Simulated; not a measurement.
Ra I, 88 electrons, occupied as [Xe] 4f14 5d10 6s1 6p6 7s2 6d1 (not the ground configuration).

All-electron calculation, Dirac Kohn-Sham, PBE, spin-unpolarised, spherical densities, finite nucleus; open shells fill j = l - 1/2 first; Fermi nuclear charge, rms radius 5.7211 fm. Program: a radial shooting solver on a logarithmic mesh with Libxc functionals.

Energy parts (hartree):
total: -25037.4584
kinetic: 29957.7696
electron-nucleus: -63990.0013
Hartree: 9436.0658
exchange-correlation: -441.2925

Orbitals (lengths in bohr, moments of r in powers of bohr; <r^-3> diverges for s and p1/2; r(max) is where P^2 peaks):
| orbital | occ. | eigenvalue (hartree) | r(max) | <r^-3> | <1/r> |
|---|---|---|---|---|---|
| 1s1/2 | 2 | -3818.439 | 0.008784 | - | 113.4 |
| 2s1/2 | 2 | -701.2220 | 0.05190 | - | 28.42 |
| 2p1/2 | 2 | -675.6870 | 0.03743 | - | 28.39 |
| 2p3/2 | 4 | -562.6840 | 0.04586 | 30080 | 21.65 |
| 3s1/2 | 2 | -174.0399 | 0.1462 | - | 10.38 |
| 3p1/2 | 2 | -162.3332 | 0.1357 | - | 10.30 |
| 3p3/2 | 4 | -136.6115 | 0.1525 | 7319 | 8.523 |
| 3d3/2 | 4 | -117.5793 | 0.1177 | 1296 | 8.426 |
| 3d5/2 | 6 | -112.2446 | 0.1223 | 1022 | 8.052 |
| 4s1/2 | 2 | -42.81686 | 0.3265 | - | 4.438 |
| 4p1/2 | 2 | -37.59532 | 0.3229 | - | 4.331 |
| 4p3/2 | 4 | -31.04733 | 0.3561 | 1879 | 3.719 |
| 4d3/2 | 4 | -22.59316 | 0.3450 | 308.2 | 3.533 |
| 4d5/2 | 6 | -21.37654 | 0.3547 | 237.0 | 3.402 |
| 4f5/2 | 6 | -10.31165 | 0.3059 | 56.30 | 3.112 |
| 4f7/2 | 8 | -10.00914 | 0.3103 | 52.98 | 3.063 |
| 5s1/2 | 2 | -9.02882 | 0.6900 | - | 1.926 |
| 5p1/2 | 2 | -7.08395 | 0.7142 | - | 1.813 |
| 5p3/2 | 4 | -5.64662 | 0.7867 | 410.0 | 1.590 |
| 5d3/2 | 4 | -2.81283 | 0.8671 | 52.98 | 1.356 |
| 5d5/2 | 6 | -2.60756 | 0.8921 | 40.15 | 1.308 |
| 6s1/2 | 1 | -1.39176 | 1.511 | - | 0.7962 |
| 6p1/2 | 2 | -0.86336 | 1.669 | - | 0.6963 |
| 6p3/2 | 4 | -0.64211 | 1.866 | 61.13 | 0.6078 |
| 6d3/2 | 1 | -0.08962 | 2.682 | 3.408 | 0.3655 |
| 6d5/2 | 0 | -0.07690 | 2.813 | 2.431 | 0.3458 |
| 7s1/2 | 2 | -0.14064 | 3.861 | - | 0.2830 |

The highest occupied level is 6d3/2 at -2.439 eV. Summed over all electrons, <r^2> = 113.4 bohr^2, which gives a Langevin (diamagnetic) susceptibility term of -89.8 x 10^-6 cm^3/mol. The density falls to 0.001 e/bohr^3 at r = 5.59 bohr. The electron density at the nucleus is 4.434e+06 e/bohr^3.

Time and hardware: the calculation behind this took 0.21 s of wall time on one thread (processor not recorded).
